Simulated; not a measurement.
All-electron atom: Np LXXI in [Ar] 3d5 (the NIST ground configuration). Method: scalar-relativistic Kohn-Sham, PBE, spin-polarised, spherical densities, finite nucleus; open shells are filled with parallel spins first (spin-orbit coupling, left out, can overturn this in heavy ions); Fermi nuclear charge, rms radius 5.7436 fm; computed with a radial shooting solver on a logarithmic mesh with Libxc functionals. Some entries of the table are withheld. Estimate them.

| orbital | occ. | eigenvalue (eV) | r(max) (bohr) |
|---|---|---|---|
| 1s up | 1 | -124384.0 | 0.007972 |
| 1s down | 1 | -124383.7 | 0.007972 |
| 2s up | 1 | -27596.75 | 0.04742 |
| 2s down | 1 | -27566.29 | 0.04739 |
| 2p up | 3 | -23769.24 | 0.04059 |
| 2p down | 3 | -23743.03 | 0.04056 |
| 3s up | 1 | -10425.51 | 0.1315 |
| 3s down | 1 | -10386.75 | 0.1316 |
| 3p up | 3 | -9338.891 | 0.1333 |
| 3p down | 3 | -9301.319 | 0.1335 |
| 3d up | 5 | -8523.034 | 0.1076 |
| 3d down | 0 | -8475.581 | 0.1078 |
| 4s up | 0 | -5354.993 | (1) |
| 4s down | 0 | -5340.842 | (2) |
| 4p up | 0 | -4930.072 | 0.2800 |
| 4p down | 0 | -4916.520 | 0.2805 |

Answer. 
(1) 4s up r(max) (bohr): 0.2694
(2) 4s down r(max) (bohr): 0.2699

The run behind this needed 0.12 s on one thread (processor not recorded).
